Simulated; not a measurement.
The numbers below are computed, except where a source is named.
Po, 84 electrons, occupied as [Xe] 4f14 5d9.5 6s2 6p4.5 (fractional occupations, a model configuration).

Level of theory: Dirac Kohn-Sham, LDA (Slater exchange, VWN5 correlation), spin-unpolarised, spherical densities, point nucleus; open shells are shared between the two j in proportion to 2j + 1 (a radial shooting solver on a logarithmic mesh with Libxc functionals).

Energy parts (eV):
part                       energy
total                  -605058.22
kinetic                 711001.16
electron-nucleus      -1537079.50
Hartree                 231770.91
exchange-correlation    -10750.80

Orbitals (lengths in bohr, moments of r in powers of bohr; r(90%) holds 90 % of the orbital's charge):
| orbital | occ. | eigenvalue (eV) | <r^4> | r(90%) | small-component weight |
|---|---|---|---|---|---|
| 1s1/2 | 2 | -93045.52 | 3.137e-07 | 0.0285 | 1.03e-01 |
| 2s1/2 | 2 | -16781.35 | 0.00004449 | 0.102 | 2.39e-02 |
| 2p1/2 | 2 | -16133.15 | 0.00002608 | 0.0887 | 2.40e-02 |
| 2p3/2 | 4 | -13678.71 | 0.00004329 | 0.101 | 2.10e-02 |
| 3s1/2 | 2 | -4074.144 | 0.001601 | 0.248 | 8.08e-03 |
| 3p1/2 | 2 | -3780.739 | 0.001381 | 0.240 | 8.03e-03 |
| 3p3/2 | 4 | -3229.375 | 0.002003 | 0.263 | 7.14e-03 |
| 3d3/2 | 4 | -2749.434 | 0.001302 | 0.237 | 7.04e-03 |
| 3d5/2 | 6 | -2632.946 | 0.001453 | 0.243 | 6.80e-03 |
| 4s1/2 | 2 | -948.9236 | 0.03453 | 0.531 | 2.82e-03 |
| 4p1/2 | 2 | -820.8745 | 0.03612 | 0.538 | 2.72e-03 |
| 4p3/2 | 4 | -683.8169 | 0.05145 | 0.587 | 2.38e-03 |
| 4d3/2 | 4 | -475.7371 | 0.05802 | 0.607 | 2.17e-03 |
| 4d5/2 | 6 | -450.1664 | 0.06433 | 0.623 | 2.09e-03 |
| 4f5/2 | 6 | -179.2039 | 0.08899 | 0.672 | 1.73e-03 |
| 4f7/2 | 8 | -173.2195 | 0.09401 | 0.682 | 1.70e-03 |
| 5s1/2 | 2 | -174.3183 | 0.7648 | 1.15 | 7.98e-04 |
| 5p1/2 | 2 | -129.0178 | 1.001 | 1.23 | 7.09e-04 |
| 5p3/2 | 4 | -101.4741 | 1.485 | 1.36 | 5.98e-04 |
| 5d3/2 | 3.8 | -37.5075 | 3.699 | 1.70 | 4.10e-04 |
| 5d5/2 | 5.7 | -33.9741 | 4.268 | 1.77 | 3.86e-04 |
| 6s1/2 | 2 | -18.0369 | 32.50 | 2.94 | 1.40e-04 |
| 6p1/2 | 1.5 | -8.2663 | 81.13 | 3.69 | 9.17e-05 |
| 6p3/2 | 3 | -5.6004 | 151.0 | 4.31 | 6.71e-05 |

The highest occupied level is 6p3/2 at -5.600 eV. The density falls to 0.001 e/bohr^3 at r = 4.72 bohr.

Time and hardware: the calculation behind this took 0.17 s (wall time) on one thread (processor not recorded).
